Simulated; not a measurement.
Reactions of CH7NSeSi (`C[SiH](N)[SeH]`).

Isolated molecules relaxed with PBE0-D4/def2-TZVP; ΔE leaves out vibrations. CCSD(T)/CBS is the MP2 limit (def2-TZVPP, def2-QZVPP) plus CCSD(T) − MP2 in def2-TZVPP, frozen cores. This one scheme is used for every species. Functionals use def2-TZVPP. Open shells (•) are unrestricted, without spin–orbit coupling. For Ge, Se outer-core shells are correlated without core-valence functions, which leaves a few kJ/mol of doubt a bond. Scalar relativity is left out up to krypton. One conformer a species, not always the lowest.

```json
{"reaction": "`C[SiH](N)[SeH]` → `NC([SiH3])[SeH]`", "HF/CBS(def2) (kJ/mol)": "272", "r2SCAN-D4 (kJ/mol)": "265", "PBE0-D4 (kJ/mol)": "258"}
{"reaction": "`C[SiH](N)[SeH]` + `FC(F)(F)Cl` → `N[SiH](F)[SeH]` + `CC(F)(F)Cl`", "HF/CBS(def2) (kJ/mol)": "-180", "r2SCAN-D4 (kJ/mol)": "-165", "PBE0-D4 (kJ/mol)": "-159"}
{"reaction": "`C[SiH](N)[SeH]` + NH₃ → `C[SiH](N)N` + H₂Se", "HF/CBS(def2) (kJ/mol)": "-3", "r2SCAN-D4 (kJ/mol)": "10", "PBE0-D4 (kJ/mol)": "15"}
{"reaction": "`C[SiH](N)[SeH]` → `C[SeH]` + `N[SiH]`", "HF/CBS(def2) (kJ/mol)": "264", "r2SCAN-D4 (kJ/mol)": "294", "PBE0-D4 (kJ/mol)": "289"}
{"reaction": "`C[SiH](N)[SeH]` + `[F][GeH]([F])[Cl]` → `[F][Ge]([F])([Cl])[SeH]` + `C[SiH2]N`", "HF/CBS(def2) (kJ/mol)": "18", "r2SCAN-D4 (kJ/mol)": "17", "PBE0-D4 (kJ/mol)": "18"}
{"reaction": "`C[SiH](N)[SeH]` + `B[CH]([SiH3])[GeH3]` → `N[SiH]([SiH3])[SeH]` + `B[CH](C)[GeH3]`", "HF/CBS(def2) (kJ/mol)": "81", "r2SCAN-D4 (kJ/mol)": "68", "PBE0-D4 (kJ/mol)": "61"}
{"reaction": "`C[SiH](N)[SeH]` → `[SeH]`• + `C[SiH]N`•", "HF/CBS(def2) (kJ/mol)": "249", "r2SCAN-D4 (kJ/mol)": "344", "PBE0-D4 (kJ/mol)": "350"}
{"reaction": "`C[SiH](N)[SeH]` + H₂S → `C[SiH](S)[SeH]` + NH₃", "HF/CBS(def2) (kJ/mol)": "6", "r2SCAN-D4 (kJ/mol)": "-10", "PBE0-D4 (kJ/mol)": "-14"}
{"reaction": "`C[SiH](N)[SeH]` + H–F → `C[SiH](F)[SeH]` + NH₃", "HF/CBS(def2) (kJ/mol)": "-101", "r2SCAN-D4 (kJ/mol)": "-92", "PBE0-D4 (kJ/mol)": "-83"}
{"reaction": "`C[SiH](N)[SeH]` + SiH₄ → `C[SiH]([SiH3])[SeH]` + NH₃", "HF/CBS(def2) (kJ/mol)": "75", "r2SCAN-D4 (kJ/mol)": "50", "PBE0-D4 (kJ/mol)": "41"}
```

(1) Give the CCSD(T)/CBS values in the same order. (An estimate is asked.)

Largest T1 diagnostic: 0.015, for `N[SiH]`.

Answers

(1) The calculation gave: 262, -178, 11, 281, 20, 73, 368, -9, -86, 53 kJ/mol.

Wall times of runs on species here (2 to 13 atoms): PBE0-D4/def2-TZVPP single point (24 runs), 0.15 to 5.5 s each on 2 to 4 threads; CCSD(T)/def2-QZVPP single point (8 runs), 0.75 to 30 s each on 2 threads, plus one NVIDIA H100 GPU for one of the runs; PBE0-D4/def2-TZVP relaxation (24 runs), 0.6 to 96 s each on 2 to 4 threads; CCSD(T)/def2-TZVPP single point (24 runs), 0.25 s to 5.2 min each on 2 to 4 threads, plus one NVIDIA H100 GPU for one of the runs. They ran on various AMD EPYC, Arm Neoverse and Intel Xeon processors (where recorded). Some hosts and some GPUs were shared, so the times are rough. The program was a development build.
